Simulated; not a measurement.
Spin states of CoS, started linear. Each multiplicity (2, 4, 6) was relaxed separately from this start (or a copy with other small noise):

```xyz
2

Co     0.0039     0.0109    -1.0570
S     -0.0039    -0.0109     1.0570
```

Charge 0. Energies are electronic, without zero-point terms. Only these multiplicities were tried. The multiplicity alone is fixed; the spatial state is the one that the search reached.

Results with PBE0/def2-TZVP (unrestricted):

```
state    ΔE (kcal/mol)  <S²>  point group     bonding  Hessian
-------  -------------  ----  -----------  ----------  -------
doublet           10.3  1.77          C∞v  same bonds  minimum
quartet            0.0  3.77          C∞v  same bonds  minimum
sextet            25.4  8.76          C∞v  same bonds  minimum
```

- doublet: Distances (Å): Co1–S2 2.059.
- quartet: Bond lengths (Å): Co1–S2 1.971.
- sextet: Bonds (Å): Co1–S2 2.150.

doublet: <S²> is 1.77 against 0.75 for a pure state, so the energy is that of a mixture of spin states.
